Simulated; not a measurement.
Reactions of `BN(C)BC`.

Calculated with an electronic-structure code (gas phase, PBE0-D4/def2-TZVP geometries, no zero-point term in ΔE). CCSD(T)/CBS adds triple-zeta CCSD(T) − MP2 to the extrapolated MP2 energy (def2 sets, frozen cores). This one scheme is used for every species. Functionals use def2-TZVPP. B3LYP here is the variant with VWN-RPA as its local correlation; programs differ in this. For Ge outer-core shells are correlated without core-valence functions, which leaves a few kJ/mol of doubt a bond. Scalar relativity is left out up to krypton. One conformer a species, not always the lowest. Close contacts that the SMILES don't draw, and that count in the energies: S···B 2.17 Å in `BC=S`.

```
                                                        reaction  r2SCAN-D4 (kJ/mol)  HF/CBS(def2) (kJ/mol)  B3LYP-D4 (kJ/mol)  CCSD(T)/CBS(def2) (kJ/mol)
`BN(C)BC` + `C[SiH](F)[SiH2]O` → `BN(C)B(C)F` + `C[SiH2][SiH2]O`                 -22                    -13                -18                         -15
                 `BN(C)BC` + `N[SiH2]S` → `CBS` + `BN(C)[SiH2]N`                   9                     22                 11                          14
      `BN(C)BC` + `[SH][GeH2][Cl]` → `C[S][GeH2][Cl]` + `BN(B)C`                  61                     54                 55                          56
                     `BN(C)BC` + `N[SiH3]` → `CBN[SiH3]` + `BNC`                 -44                    -37                -45                         -39
            `BN(C)BC` + `C[CH2][ZnH]` → `C[BH][ZnH]` + `BN(C)CC`                 154                    158                153                         156
                         `BN(C)BC` + `CC=S` → `BC=S` + `CBN(C)C`                 113                    162                125                         125
             `BN(C)BC` + `BOC[SiH3]` → `BN(B)C` + `BOC(C)[SiH3]`                  42                     35                 39                          37
                           `BN(C)BC` + `N=CF` → `BN=CF` + `CBNC`                 -23                     -4                -23                          -7
       `BN(C)BC` + `O=[CH][GeH3]` → `[BH2][GeH2][CH]=O` + `CBNC`                 104                    116                110                         110
                             `BN(C)BC` + `OCO` → `CBOCO` + `BNC`                 -52                    -54                -52                         -45
```

Largest T1 diagnostic: 0.021, for `BC=S`.

Wall-clock times of runs on species here (5 to 15 atoms): PBE0-D4/def2-TZVPP single point (28 runs), 0.6 to 10 s each on 2 to 4 threads; r2SCAN-D4/def2-TZVPP single point (28 runs), 1.2 to 12 s each on 2 to 4 threads; PBE0-D4/def2-TZVP relaxation (28 runs), 4 s to 1.9 min each on 2 to 4 threads, plus one NVIDIA H100 GPU for one of the runs; PBE0-D4/def2-TZVP vibrational analysis (24 runs), 15 s to 17 min each on 2 to 4 threads, plus one NVIDIA H100 GPU for one of the runs. They ran on various AMD EPYC, Arm Neoverse and Intel Xeon processors (where recorded). Some hosts and some GPUs were shared with other jobs. The program was a development build.
